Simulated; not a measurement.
The mean radii <r> (bohr) of the occupied orbitals of an atom or ion are listed with their occupations. All-electron calculation, non-relativistic Kohn-Sham, TPSS, spin-polarised, spherical densities, point nucleus; meta-GGA in the generalised Kohn-Sham scheme. Program: a radial shooting solver on a logarithmic mesh with Libxc functionals.

orbital  occ.      <r>
1s up       1  0.01759
1s down     1  0.01759
2s up       1  0.07382
2s down     1  0.07382
2p up       3  0.06232
2p down     3  0.06232
3s up       1   0.1848
3s down     1   0.1848
3p up       3   0.1757
3p down     3   0.1756
3d up       5   0.1528
3d down     5   0.1527
4s up       1   0.3984
4s down     1   0.3985
4p up       3   0.3995
4p down     3   0.3996
4d up       5   0.3992
4d down     5   0.3994
4f up       7   0.3940
4f down     6   0.3944
5s up       1   0.8473
5s down     1   0.8480
5p up       3   0.8923
5p down     3   0.8928
5d up       5    1.025
5d down     5    1.023
6s up       1    1.922
6s down     1    1.919
6p up       3    2.140
6p down     1    2.152

Name the element and its charge. Open shells, if any, are filled with parallel spins first.

Answer. Z = 86, radon, charge +3: Rn3+ in [Xe] 4f13 5d10 6s2 6p4. The 1s radius gives Z: for a bare nucleus <r> = 1.5/Z, 0.01744 bohr for Z = 86, and screening makes it slightly larger (0.01759 here). The occupations add up to 83, and the charge is Z minus that.

Timing: the run behind this took 0.26 s of wall time on one thread (processor not recorded).
